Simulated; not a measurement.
`NC[SiH]([SiH3])S`, relaxed with RKS PBE0-D4/def2-TZVP from a PBE-D4/def2-SVP geometry. The force threshold is 0.005 eV/Å; the program also tests the step.

The species carries charge 0 and has multiplicity 1.

Start:

```xyz
14

N    -0.100   -1.422   -2.031
C     0.648   -0.764   -0.968
Si   -0.545   -0.305    0.445
Si    0.481    1.005    2.108
S    -2.213    0.840   -0.375
H    -0.848   -0.799   -2.365
H     0.502   -1.627   -2.838
H     1.395   -1.465   -0.530
H     1.226    0.159   -1.250
H    -1.200   -1.531    1.017
H     0.891    2.318    1.490
H    -0.490    1.287    3.223
H     1.712    0.355    2.688
H    -1.458    1.950   -0.614
```

Q: How much energy does the relaxation release, and in how many steps? (Best estimate.)

A: Computed: 5.27 kJ/mol, in 12 steps, 2 of them rejected.

Q: Which bonds change most? (An estimate is asked.)

A: the program gave: Si3–S5 from 2.184 to 2.154 Å; C2–Si3 from 1.905 to 1.884 Å; C2–H9 from 1.124 to 1.103 Å; S5–H14 from 1.364 to 1.344 Å.

Q: Give the relaxed structure. (An estimate is asked.)

A: Computed: 
```xyz
14

N    -0.075   -1.426   -2.016
C     0.638   -0.750   -0.945
Si   -0.560   -0.271    0.427
Si    0.485    1.001    2.090
S    -2.208    0.854   -0.384
H    -0.827   -0.846   -2.366
H     0.538   -1.640   -2.793
H     1.365   -1.438   -0.497
H     1.205    0.145   -1.251
H    -1.214   -1.481    0.989
H     0.869    2.323    1.521
H    -0.445    1.226    3.228
H     1.717    0.335    2.596
H    -1.487    1.968   -0.599
```

Wall-clock time of a run on this molecule (14 atoms): PBE0-D4/def2-TZVP relaxation, 36 s. It ran on one NVIDIA H100 GPU, with 2 threads of AMD EPYC 7R13. The host and GPU were shared with other jobs. The program was a development build.
